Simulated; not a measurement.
These are the eigenvalues of the occupied orbitals of an atom or ion with whole-number occupations (eV). Method: scalar-relativistic Kohn-Sham, LDA (Slater exchange, VWN5 correlation), spin-polarised, spherical densities, finite nucleus; Fermi nuclear charge, rms radius of each element as measured or else 0.836 A^(1/3) + 0.57 fm; computed with a radial shooting solver on a logarithmic mesh with Libxc functionals.

| orbital | eigenvalue |
|---|---|
| 1s up | -146944.0 |
| 1s down | -146940.3 |
| 2s up | -31952.71 |
| 2s down | -31950.37 |
| 2p up | -26568.59 |
| 2p down | -26565.53 |
| 3s up | -11338.65 |
| 3s down | -11335.30 |
| 3p up | -9850.833 |
| 3p down | -9847.035 |
| 3d up | -8772.987 |
| 3d down | -8769.570 |
| 4s up | -5584.464 |
| 4s down | -5569.683 |
| 4p up | -5026.329 |

Which element is it, and in what charge state? The configuration may be excited. Open shells, if any, are filled with parallel spins first.

Answer. Z = 100, fermium, charge +68: Fm68+ in [Ar] 3d10 4s2 4p2. The list shows which subshells hold electrons but not how many an open one holds; the 1s level, -5400.1 hartree, gives Z - s = 103.9 by -(Z - s)^2/2, which with screening and relativity narrows Z to a few neighbours, and the depths of the outer levels then fix element, charge and occupations together.

Cost: the run behind this took 0.16 s of wall time on one thread (processor not recorded).
